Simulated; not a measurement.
Consider the redistribution: `C[CH2][Al]([CH3])[F]` + `BBO` → `[BH2][Al]([CH3])[CH2]C` + `OBF`.

Gas-phase electronic energies from the program, PBE0-D4/def2-TZVP geometries. CBS: MP2 limit from def2 TZ/QZ plus the TZ coupled-cluster correction, frozen cores. This one scheme is used for every species. Functionals use def2-TZVPP. One conformer a species, not always the lowest.

`C[CH2][Al]([CH3])[F]`:

```xyz
13

C     0.163    0.367    1.749
C    -0.112   -0.937    0.998
Al   -0.188   -0.786   -0.946
C     0.038    0.857   -1.961
F    -0.466   -2.185   -1.793
H     0.193    0.220    2.833
H    -0.603    1.121    1.548
H     1.121    0.808    1.459
H     0.646   -1.690    1.248
H    -1.057   -1.381    1.338
H    -0.093    0.704   -3.034
H     1.035    1.281   -1.802
H    -0.676    1.621   -1.638
```

`BBO`:

```xyz
7

B     0.485    0.836   -0.728
B    -0.307   -0.189    0.327
O     0.061   -1.480    0.530
H     0.137    0.967   -1.869
H     1.374    1.557   -0.367
H    -1.259    0.247    0.940
H    -0.493   -1.939    1.167
```

`[BH2][Al]([CH3])[CH2]C`:

```xyz
15

B    -0.516    1.957   -1.134
Al    0.107   -0.024   -0.678
C     0.803   -1.203   -2.089
C     0.021   -0.704    1.170
C    -0.473    0.258    2.249
H    -1.644    2.243   -1.435
H     0.226    2.903   -1.115
H     0.837   -2.251   -1.778
H     0.218   -1.140   -3.011
H     1.826   -0.909   -2.352
H    -0.606   -1.607    1.150
H     1.022   -1.080    1.424
H    -1.487    0.611    2.040
H    -0.492   -0.201    3.242
H     0.161    1.146    2.318
```

`OBF`:

Z-matrix (Å, degrees):
```
B
O 1 1.344
F 1 1.332 2 120.3
H 1 1.192 2 120.1 3 -180.0
H 2 0.963 1 113.4 3 -0.0
```

**Question.** Is it downhill or uphill in electronic energy at CCSD(T)/CBS, and by how much? (An estimate is asked.)

**Answer.** The program gave: Uphill: ΔE = +0.57 eV.

**Question.** What do these levels give: ωB97X-V, r2SCAN, HF/def2-TZVPP, CCSD/def2-TZVPP, MP2/def2-QZVPP, CCSD/CBS(def2)? (Best estimate.)

**Answer.** The calculation gave: ωB97X-V 0.57, r2SCAN 0.57, HF/def2-TZVPP 0.51, CCSD/def2-TZVPP 0.53, MP2/def2-QZVPP 0.62, CCSD/CBS(def2) 0.58 eV.

Largest T1 diagnostic among the species: 0.013.

Wall-clock times of runs on species here (5 to 15 atoms): PBE0-D4/def2-TZVPP single point (4 runs), 1.2 to 3.7 s each on 2 to 4 threads; wB97X-V/def2-TZVPP single point (4 runs), 3.8 to 10 s each on 2 to 4 threads; PBE0-D4/def2-TZVP relaxation (4 runs), 8.5 to 60 s each on 2 to 4 threads; PBE0-D4/def2-TZVP vibrational analysis (3 runs), 33 s to 3.3 min each on 2 to 4 threads; CCSD(T)/def2-QZVPP single point, 80 s on 2 threads; CCSD(T)/def2-TZVPP single point (4 runs), 9.5 s to 16 min each on 2 to 4 threads. They ran on Arm Neoverse V1 or Arm Neoverse V2 (where recorded). Some hosts were shared, and the program was a development build.
